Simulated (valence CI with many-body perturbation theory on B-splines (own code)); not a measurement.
**Hyperfine factors and g values of Cf XCIII**

Computed by valence CI with perturbative core correlation (CI+MBPT): four valence electrons over a frozen Dirac-Fock core [He], a basis of 11 s, 11 p, 9 d, 7 f, 5 g, 2 h, 1 i functions for each j, with the one-electron correlation potential Σ1, the two-electron term Σ2, the three-electron term Σ3, Breit, model QED; selected CI, second order for the rest (own B-spline code, finite nucleus).

The last digits are not significant, and no measured levels were compared; by estimate large intervals hold to a few tenths of a per cent, small ones and those within an open d or f shell to about a per cent. Among the levels kept, up to 340 cm⁻¹ of a level comes from second order outside the variational space, and about a tenth of that is noise between levels of different J, which matters for small intervals.

A/g_I is the dipole constant over the nuclear g factor μ/I (μ in nuclear magnetons, uniformly magnetised nucleus), B/Q the quadrupole constant per barn. Both hold the static response of the core; the bare values leave it out. Large factors of s and p1/2 electrons are usually good to 5 to 10 %; those of open d and f shells near neutrality can be off by tens of per cent, and small factors of p3/2, d and f electrons come from cancelling terms and can be off by a factor of two or in sign, in half-filled shells by more. B is blank for J = 1/2, where it vanishes, and for nearly pure S terms. Energies count from the lowest level. Levels with J = 0 are left out.

Levels are named by their leading jj configuration (3d3/2^4 stands for four electrons in 3d with j = 3/2), which in mixed levels can hold well under half, so a name can repeat and another be missing. Letters in brackets count levels of one name in rising energy.

```csv
Level,E (eV),g,A/g_I (MHz),A/g_I bare,B/Q (MHz/b),B/Q bare
(2s^2 2p1/2 2p3/2) J=1,5479,1.444,-6550000,-6480000,2250000,2260000
(2s^2 2p1/2 2p3/2) J=2,5494,1.095,1.08e+07,1.08e+07,4390000,4400000
(2s 2p1/2^2 2p3/2) J=2,5972,1.439,2.71e+07,2.69e+07,4420000,4430000
(2s 2p1/2^2 2p3/2) J=1,6104,1.101,-2.29e+07,-2.26e+07,2390000,2390000
(2s^2 2p3/2^2) J=2,11038,1.266,2150000,2190000,109000,109000
(2s 2p1/2 2p3/2^2) J=2 [a],11419,1.520,1.81e+07,1.80e+07,334000,335000
(2s 2p1/2 2p3/2^2) J=3,11464,1.258,2.47e+07,2.45e+07,-9190,-9250
(2s 2p1/2 2p3/2^2) J=1 [a],11610,1.282,-2.99e+07,-2.96e+07,-881000,-882000
(2s 2p1/2 2p3/2^2) J=2 [b],11612,1.011,-2610000,-2450000,-236000,-236000
(2s 2p1/2 2p3/2^2) J=1 [b],11620,1.239,6.80e+07,6.74e+07,603000,604000
(2p1/2^2 2p3/2^2) J=2,12133,1.271,2030000,2120000,106000,106000
(2s 2p3/2^3) J=2,17070,1.418,2.74e+07,2.72e+07,-4560000,-4570000
(2s 2p3/2^3) J=1,17202,1.116,-2.32e+07,-2.29e+07,-2120000,-2120000
(2p1/2 2p3/2^3) J=1,17655,1.444,-6730000,-6570000,-2250000,-2250000
(2p1/2 2p3/2^3) J=2,17670,1.091,1.08e+07,1.09e+07,-4610000,-4610000
(2s^2 2p1/2 3s) J=1,20903,1.265,3.35e+07,3.33e+07,-22400,-22400
(2s^2 2p1/2 3p1/2) J=1,21037,0.597,2.43e+07,2.42e+07,-5010,-5010
(2s 2p1/2^2 3s) J=1,21363,1.947,6.62e+07,6.56e+07,4760,4760
(2s 2p1/2^2 3p1/2) J=1,21515,1.279,5.70e+07,5.65e+07,-8810,-8820
(2s^2 2p1/2 3p3/2) J=2,22693,1.121,9770000,9760000,1440000,1440000
(2s^2 2p1/2 3p3/2) J=1,22695,1.489,-8410000,-8370000,728000,729000
(2s^2 2p1/2 3d3/2) J=2,22784,0.719,9580000,9560000,282000,284000
(2s^2 2p1/2 3d3/2) J=1,22813,0.821,-8800000,-8770000,136000,137000
(2s 2p1/2^2 3p3/2) J=2,23149,1.414,1.81e+07,1.80e+07,1150000,1150000
(2s 2p1/2^2 3p3/2) J=1,23169,1.147,-2.49e+07,-2.46e+07,733000,734000
(2s^2 2p1/2 3d5/2) J=3,23178,1.073,6300000,6280000,268000,269000
(2s^2 2p1/2 3d5/2) J=2,23185,1.323,2060000,2010000,516000,517000
(2s 2p1/2^2 3d3/2) J=1,23251,0.479,-2.52e+07,-2.50e+07,134000,134000
(2s 2p1/2^2 3d3/2) J=2,23256,1.066,2.59e+07,2.57e+07,262000,263000
(2s 2p1/2^2 3d5/2) J=3,23632,1.301,1.73e+07,1.71e+07,261000,262000
(2s 2p1/2^2 3d5/2) J=2,23654,1.042,-1.69e+07,-1.68e+07,210000,211000
```

Run time: the calculation behind this needed 3.3 min of wall time on one thread of Arm Neoverse V1. The host was shared with other jobs.
